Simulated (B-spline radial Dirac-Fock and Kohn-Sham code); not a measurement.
Run log: At³⁺

ΔSCF core binding energies without Breit or QED terms, calculated with an atomic code on a B-spline grid.

Input (task.json):

```json
{"items": [{"Z": 85, "q": 3, "cfg": [[1, 0, 2], [2, 0, 2], [2, 1, 6], [3, 0, 2], [3, 1, 6], [3, 2, 10], [4, 0, 2], [4, 1, 6], [4, 2, 10], [4, 3, 14], [5, 0, 2], [5, 1, 6], [5, 2, 10], [6, 0, 2], [6, 1, 2]], "A": 210, "rrms": 5.5391, "do": "settings", "holes": ["K", "L3", "M5"],
  "settings": [{"rel": "dirac", "method": "wc,pbe", "nuc": "fermi", "radius_factor": 1.0, "rmax": 45.0, "h": 0.3, "order": 8, "points": 10, "c_factor": 1.0, "maxit": 60, "damp": 0.5, "ndamp": 3, "tol": 1e-08}]}]}
```

Command: `python xray2_run.py task.json out`

Ground-state iterations:

```
iter   energy (Ha)        error
   1   -22914.33969192  3.13e+00
   2   -22915.78838396  1.24e-01
   3   -22915.98117370  4.75e-02
   4   -22915.99640834  2.11e-02
   5   -22915.99764371  3.77e-03
   6   -22915.99786524  1.21e-03
   7   -22915.99788055  3.78e-05
   8   -22915.99788056  2.28e-05
   9   -22915.99788056  1.32e-06
  10   -22915.99788056  6.11e-08
```

The ground state converged in 10 iterations, with total energy -22915.99788 Ha, virial ratio 1.84825 and highest orbital energy -31.26 eV. ΔSCF binding energies: K (1s) 96376.3 eV, L3 (2p3/2) 14241.8 eV, M5 (3d5/2) 2803.8 eV.
